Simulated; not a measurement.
Isomers of C2H4FNSi, relaxed with PBE0-D4/def2-TZVP; electronic energies, one conformer each and not always the lowest. Functionals use def2-TZVPP; CBS adds triple-zeta CCSD(T) − MP2 to the MP2 limit of def2-TZVPP and def2-QZVPP.

Task: Order them by energy at frozen-core CCSD(T)/CBS, lowest first. (An estimate is asked.)
A. `FC1=C([SiH3])N1`
B. `FC1=C[SiH2]N1`
C. `N=C1[SiH2]C1F`
D. `C[SiH]1N=C1F`
E. `FC1=N[SiH2]C1`
F. `N#C[SiH2]CF`
G. `N=C=C(F)[SiH3]`
H. `C[SiH](F)C#N`

Result: H (0.0 kcal/mol), E (61.3 kcal/mol), F (62.6 kcal/mol), B (67.9 kcal/mol), D (76.1 kcal/mol), G (101.1 kcal/mol), C (116.2 kcal/mol), A (138.8 kcal/mol).

Task: How do r2SCAN-D4, B3LYP, PBE0-D4, B2PLYP place them (kcal/mol, against `C[SiH](F)C#N`)? (Best estimate.)

Result: the program gave:
| isomer | r2SCAN-D4 | B3LYP | PBE0-D4 | B2PLYP |
| --- | --- | --- | --- | --- |
| `N#C[SiH2]CF` | 61.5 | 59.6 | 59.5 | 61.6 |
| `C[SiH]1N=C1F` | 68.3 | 72.8 | 65.8 | 75.8 |
| `N=C1[SiH2]C1F` | 107.1 | 110.6 | 103.7 | 115.8 |
| `FC1=C([SiH3])N1` | 131.1 | 133.7 | 128.3 | 138.0 |
| `FC1=N[SiH2]C1` | 54.4 | 59.5 | 50.5 | 61.9 |
| `N=C=C(F)[SiH3]` | 92.2 | 92.3 | 90.5 | 98.3 |
| `FC1=C[SiH2]N1` | 60.4 | 65.9 | 56.4 | 68.7 |

B3LYP here is the variant with VWN-RPA as its local correlation; programs differ in this.

Wall times of runs on species here (9 atoms): PBE0-D4/def2-TZVPP single point (8 runs), 2.6 to 4.3 s each; PBE0-D4/def2-TZVP vibrational analysis (8 runs), 1.8 to 3.3 min each. They ran on 2 threads of various Arm Neoverse and Intel Xeon processors (where recorded). Some hosts were shared, and the program was a development build.
